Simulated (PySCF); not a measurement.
Isomers of C4H6FNO2S, one GFN2-xTB conformer each. Single-point energies are computed at PBE0/pcSseg-1 (PySCF, gas phase, no added dispersion term), electronic only.

```
                 SMILES  GFN2-xTB relative energy (kJ/mol)
C[C@](F)(C#N)S(C)(=O)=O                                0.0
 CS(=O)(=O)C[C@H](F)C#N                               13.1
```

Conformers: `[CH3:1][C@:2]([F:3])([C:4]#[N:5])[S:6]([CH3:7])(=[O:8])=[O:9]` with C1–C2–S6–C7 -173°; `[CH3:1][S:2](=[O:3])(=[O:4])[CH2:5][C@H:6]([F:7])[C:8]#[N:9]` with C1–S2–C5–C6 79°, S2–C5–C6–F7 -74°.

Task: What does PBE0/pcSseg-1 give for the same structures?

Result: 
```
                 SMILES  PBE0/pcSseg-1 E (Eh)  PBE0/pcSseg-1 (kJ/mol)  GFN2-xTB (kJ/mol)  point group
 CS(=O)(=O)C[C@H](F)C#N            -858.47319                     0.0               13.1           C1
C[C@](F)(C#N)S(C)(=O)=O            -858.47085                     6.2                0.0           C1
```

GFN2-xTB puts C[C@](F)(C#N)S(C)(=O)=O lowest instead. Neighbours about 10 kJ/mol apart or less (CS(=O)(=O)C[C@H](F)C#N and C[C@](F)(C#N)S(C)(=O)=O) can change places with a better method, another conformer or zero-point energy.

Task: Which frontier levels, dipoles and rotational constants go with these structures?

Result: 
| SMILES | HOMO (eV, PBE0/pcSseg-1) | LUMO (eV) | dipole (D) | A, B, C (MHz) |
| --- | --- | --- | --- | --- |
| CS(=O)(=O)C[C@H](F)C#N | -8.94 | -0.68 | 3.11 | 2913, 828.4, 754.2 |
| C[C@](F)(C#N)S(C)(=O)=O | -8.85 | -1.09 | 1.94 | 1899, 1341, 1187 |

Run times: of two timed runs behind this (PBE0/pcSseg-1 NMR shielding; inputs of 15 atoms), the shorter needed 42 s of wall time and the longer 80 s, on one thread (processor not recorded).
